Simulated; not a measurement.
`F[SiH2]C#C[SiH2]Cl` and `CC#C[SiH2]Cl` differ in one atom or group.

PBE0-D4/def2-TZVP geometries, multiplicity 1.

```json
{"property": "LUMO energy (B3LYP/def2-TZVPP) / eV", "`F[SiH2]C#C[SiH2]Cl`": "-1.83"}
{"property": "HOMO–LUMO gap (ωB97M-V/def2-TZVPP) / eV", "`F[SiH2]C#C[SiH2]Cl`": "11.08"}
{"property": "size of the dipole moment (B3LYP/def2-TZVPP) / D", "`F[SiH2]C#C[SiH2]Cl`": "0.18"}
{"property": "HOMO–LUMO gap (PBE/def2-TZVPP) / eV", "`F[SiH2]C#C[SiH2]Cl`": "4.83"}
{"property": "LUMO energy (PBE0/def2-TZVPP) / eV", "`F[SiH2]C#C[SiH2]Cl`": "-1.68"}
{"property": "size of the dipole moment (ωB97M-V/def2-TZVPP) / D", "`F[SiH2]C#C[SiH2]Cl`": "0.15"}
```

Task: What does the change do to each property? (Estimate.)

Result: Computed: 
| property | `CC#C[SiH2]Cl` | shift |
| --- | --- | --- |
| LUMO energy (B3LYP/def2-TZVPP) / eV | -0.68 | 1.15 |
| HOMO–LUMO gap (ωB97M-V/def2-TZVPP) / eV | 11.63 | 0.55 |
| size of the dipole moment (B3LYP/def2-TZVPP) / D | 2.74 | 2.56 |
| HOMO–LUMO gap (PBE/def2-TZVPP) / eV | 5.37 | 0.54 |
| LUMO energy (PBE0/def2-TZVPP) / eV | -0.50 | 1.18 |
| size of the dipole moment (ωB97M-V/def2-TZVPP) / D | 2.73 | 2.58 |

With PBE0 the HOMO rises by 0.62 eV and the LUMO rises by 1.18 eV, so the gap widens by about 0.56 eV. PBE moves the HOMO by 0.61 eV and ωB97M-V by 0.60 eV. Dipoles are sizes alone; their direction can turn.

B3LYP here is the variant with VWN-RPA as its local correlation; programs differ in this.

Positive LUMOs are unbound, so they and the gaps depend on the basis.

Wall times of runs on species here (10 atoms): PBE0-D4/def2-TZVPP single point (2 runs), 2.8 to 5.5 s each; B97M-V/def2-TZVPP single point, 9.5 s; wB97M-V/def2-TZVPP single point (2 runs), 11 to 16 s each; PBE0-D4/def2-TZVP relaxation (2 runs), 27 to 31 s each; PBE0-D4/def2-TZVP vibrational analysis, 4 min. They ran on 4 threads of Arm Neoverse V1 or Intel Xeon Platinum 8259CL. The hosts were shared, and the program was a development build.
